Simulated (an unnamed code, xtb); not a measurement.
# Two isomers of C2H5FSi

Structure a: `F/C=C\[SiH3]`, a singlet. Structure b: `C=C(F)[SiH3]`, a singlet. Both are isolated molecules in the gas phase, relaxed with PBE0-D3(BJ)/def2-SVP.

Task: Estimate which is lower in electronic energy at CCSD(T)/def2-TZVP, and by roughly how much.

Result: The CCSD(T)/def2-TZVP calculation puts structure a lower, by 2.6 kcal/mol.

Level by level:

```json
{"level": "GFN2-xTB", "geometry": "GFN2-xTB", "E(b) − E(a) (kcal/mol)": "+1.4", "departure from the last row (kcal/mol)": "−1.2", "job, with rough time for the two": "optimisation"}
{"level": "HF/STO-3G", "geometry": "GFN2-xTB", "E(b) − E(a) (kcal/mol)": "+1.6", "departure from the last row (kcal/mol)": "−1.0", "job, with rough time for the two": "single point, 0.2 s"}
{"level": "r2SCAN-D4/def2-SVP", "geometry": "GFN2-xTB", "E(b) − E(a) (kcal/mol)": "+3.7", "departure from the last row (kcal/mol)": "+1.1", "job, with rough time for the two": "single point, 2.6 s"}
{"level": "PBE0-D3(BJ)/def2-SVP", "geometry": "PBE0-D3(BJ)/def2-SVP", "E(b) − E(a) (kcal/mol)": "+3.8", "departure from the last row (kcal/mol)": "+1.2", "job, with rough time for the two": "optimisation, 20 s"}
{"level": "HF/def2-TZVP", "geometry": "PBE0-D3(BJ)/def2-SVP", "E(b) − E(a) (kcal/mol)": "+2.6", "departure from the last row (kcal/mol)": "0.0", "job, with rough time for the two": "part of the CCSD(T) run"}
{"level": "MP2/def2-TZVP", "geometry": "PBE0-D3(BJ)/def2-SVP", "E(b) − E(a) (kcal/mol)": "+3.0", "departure from the last row (kcal/mol)": "+0.5", "job, with rough time for the two": "part of the CCSD(T) run"}
{"level": "CCSD(T)/def2-TZVP", "geometry": "PBE0-D3(BJ)/def2-SVP", "E(b) − E(a) (kcal/mol)": "+2.6", "departure from the last row (kcal/mol)": "", "job, with rough time for the two": "single point, 58 s"}
```

As drawn, both hold the same kinds of bond in the same numbers.

The levels shown agree on the order. The largest departure from CCSD(T)/def2-TZVP is that of GFN2-xTB, 1.2 kcal/mol.

With harmonic frequencies from PBE0-D3(BJ)/def2-SVP (ideal gas, rigid rotor, one conformer each, 298.15 K, 1 atm): on the last row, ΔE + ΔZPE = +2.2 kcal/mol. A mode under 50 cm⁻¹ makes harmonic enthalpies and free energies unreliable, so none is given.

The correlated steps freeze 8 core orbitals. Programs: unnamed code, xtb 6.7.1; the last row on 2 threads of Arm Neoverse V2 on a shared host.
